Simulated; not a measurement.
Values are calculated unless marked as measured or tabulated.
Numerical settings for neutral moscovium, [Rn] 5f14 6d10 7s2 7p3. Code: a radial shooting solver on a logarithmic mesh with Libxc functionals. Model: scalar-relativistic Kohn-Sham, BLYP, spin-polarised, spherical densities, finite nucleus; open shells are filled with parallel spins first (spin-orbit coupling, left out, can overturn this in heavy ions); Fermi nuclear charge, rms radius 6.1 fm (estimated from 0.836 A^(1/3) + 0.57 fm). The defaults (mesh step 0.008 in ln r, mesh end at 40 bohr or more with all orbitals vanishing there, Anderson mixing 0.5 over 9 steps, residual threshold near 1e-9 with the energy settled to 1e-9 hartree or 1e-11 of itself, here a cap of 92 iterations) give E = -50428.320 hartree and 7p at -4.528 eV in 14 iterations. Times are rough (one thread of a shared host). Changes against that run (0 stands for a change within the tolerance of the run):

setting                    iterations  converged  E (mhartree)  e(7p) (meV)  CPU (s)
mesh step in ln r 0.12              2         no      diverged            -     0.02
mesh step in ln r 0.012            14        yes             0            0     0.34
mesh step in ln r 0.05             14        yes         +1.34     +0.00293     0.11
mesh end (bohr) 2                  92         no     +2.99e+04    +1.41e+05      5.4
mesh end (bohr) 5                  14        yes          +203     +3.7e+03     0.45
residual threshold 1e-13           70        yes             0            0      1.1
residual threshold 0.01            10        yes             0       -0.469      0.4
mixing 0.05                        26        yes             0            0     0.81
linear mixing, mixing 1            92         no     +1.32e+06    +4.54e+03      8.6
linear mixing, mixing 0.8          92         no             0            0      2.8
mixing history 2                   21        yes             0            0     0.64
iteration cap 2                     2         no     -5.68e+03    -4.07e+03     0.11

Settings that end as converged yet miss the energy by more than 1 mhartree: mesh step in ln r 0.05 (+0.00134 hartree); mesh end (bohr) 5 (+0.203 hartree). A mesh that ends early acts as a hard wall.

Hardware for the timed runs behind this: one thread of Arm Neoverse N1. The machines were shared with other jobs.
